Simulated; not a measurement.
Reactions of C₂H₅GeNO (`NC1=[CH][GeH2][O]1`).

Program: an electronic-structure code. Geometries: PBE0-D4/def2-TZVP. ΔE: electronic, gas phase. CCSD(T)/CBS is the MP2 limit (def2-TZVPP, def2-QZVPP) plus CCSD(T) − MP2 in def2-TZVPP, frozen cores. This one scheme is used for every species, atoms too. For atomizations the MP2-based limit and the directly extrapolated one differ by several kJ/mol either way, and by 10 to 25 for some Ge, Se and Sn compounds, so smaller differences from it don't rank the levels. Functionals use def2-TZVPP. B3LYP here is the variant with VWN-RPA as its local correlation; programs differ in this. Open shells (•) are unrestricted, without spin–orbit coupling. Spin–orbit coupling would lower the free atoms: a little for C, O; clearly for Ge. For Ge outer-core shells are correlated without core-valence functions, so the limit isn't a true one: a few kJ/mol of doubt a bond, and 10 to 20 or more in all where bonds break to atoms. Scalar relativity is left out up to krypton. Each species was taken in one conformer, which may not be the lowest.

```
                                          reaction  B3LYP-D4 (kcal/mol)  B2PLYP (kcal/mol)  r2SCAN-D4 (kcal/mol)
       `NC1=[CH][GeH2][O]1` → `[OH][GeH2][C]1=CN1`                 52.6               51.6                  55.2
         `NC1=[CH][GeH2][O]1` → `[GeH3][CH]1N=CO1`                 32.8               32.8                  34.1
    `NC1=[CH][GeH2][O]1` → `N=[C]1[CH2][GeH]1[OH]`                 22.0               21.9                  23.2
            `NC1=[CH][GeH2][O]1` → `NC#C[O][GeH3]`                 36.5               37.2                  42.4
      `NC1=[CH][GeH2][O]1` → `N=C1[CH2][GeH2][O]1`                 -9.0               -9.1                  -8.4
`NC1=[CH][GeH2][O]1` → 2 C• + Ge• + 5 H• + N• + O•                894.1              886.2                 900.1
     `NC1=[CH][GeH2][O]1` → `C=[N][GeH]1[CH2][O]1`                 24.8               24.6                  27.3
          `NC1=[CH][GeH2][O]1` → `C[O][GeH2][C]#N`                 -7.9              -10.8                  -1.7
```

(1) Give the CCSD(T)/CBS values in the same order. (Best estimate.)

Largest T1 diagnostic: 0.015, for `C=[N][GeH]1[CH2][O]1`.

## Answers

(1) The program gave: 50.0, 32.2, 21.0, 40.4, -9.0, 896.2, 24.0, -9.2 kcal/mol.

Wall times of runs on species here (10 atoms): PBE0-D4/def2-TZVPP single point (8 runs), 1.2 to 3.5 s each; r2SCAN-D4/def2-TZVPP single point (8 runs), 1.9 to 5.5 s each; B3LYP-D4/def2-TZVPP single point (8 runs), 1.9 to 5.5 s each; PBE0-D4/def2-TZVP relaxation (8 runs), 12 to 75 s each; PBE0-D4/def2-TZVP vibrational analysis (2 runs), 67 s to 2.3 min each; CCSD(T)/def2-TZVPP single point (8 runs), 63 s to 3.6 min each. They ran on 4 threads of various AMD EPYC, Arm Neoverse and Intel Xeon processors (where recorded). Some hosts were shared, so the times are rough. The program was a development build.
